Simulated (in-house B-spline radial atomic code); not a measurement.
No⁺. Computed with a B-spline radial atomic code. Model: all-electron spherical atom, spin shells full or empty, radial basis limit, no spin-orbit coupling, Breit or QED, empty-state partial waves extrapolated as (l+1/2)^-4, RPA, G0W0 and static COHSEX of the highest shell as one setting changes (uncorrelated shells keep exact exchange).

In a row where one electron alone is correlated, RPA and GW hold only self-correlation.

Without the two-electron picture change, core correlation of heavy ions comes too large.

Given: element No; charge 1; filled core Rn; hamiltonian one-electron scalar X2C; mean-field start Hartree-Fock; highest l of empty states 9; nuclear rms radius 5.8989 fm; highest mean-field shell 7s up.

Shell: 5f 7 7, 7s 1 0 (electrons up and down).

| lowest nl shells left uncorrelated | RPA correlation energy (hartree) | G0W0 level (eV) | G0W0 minus most complete (meV) | COHSEX level (eV) |
| --- | --- | --- | --- | --- |
| 0 | -9.2812 | -12.871 | 0 | -13.674 |
| 1 | -8.9329 | -12.871 | 0 | -13.674 |
| 2 | -8.6962 | -12.871 | -0.1 | -13.675 |
| 3 | -8.0258 | -12.871 | 0.1 | -13.674 |
| 4 | ? | ? | ? | ? |
| 5 | -7.1782 | -12.871 | -0.3 | -13.676 |
| 6 | -6.0927 | -12.869 | 1.3 | -13.673 |
| 7 | -5.9072 | -12.872 | -1.3 | -13.679 |
| 8 | -5.3442 | -12.872 | -1 | -13.679 |
| 9 | -4.3587 | -12.867 | 3.5 | -13.673 |
| 10 | -2.9573 | -12.852 | 19.1 | -13.65 |
| 11 | -2.8151 | -12.857 | 13.5 | -13.662 |
| 12 | -2.3589 | -12.858 | 13.3 | -13.668 |
| 13 | -1.5355 | -12.842 | 29.2 | -13.64 |
| 14 | ? | ? | ? | ? |
| 15 | -0.81868 | -12.656 | 215 | -13.419 |
| 16 | -0.0091093 | -12.219 | 651.7 | -12.715 |

Question: What follows for lowest nl shells left uncorrelated = 14?

Answer: RPA correlation energy -1.3719 hartree; G0W0 level -12.861 eV; G0W0 minus most complete 9.7 meV; COHSEX level -13.679 eV.

Question: What follows for lowest nl shells left uncorrelated = 4?

Answer: RPA correlation energy -7.8206 hartree; G0W0 level -12.871 eV; G0W0 minus most complete -0.6 meV; COHSEX level -13.676 eV.

Cost: 17 timed runs behind this took 1.8 to 21 s of wall time each (median 11 s), on one thread of Arm Neoverse V1. The hosts were shared with other jobs, which can slow a run.
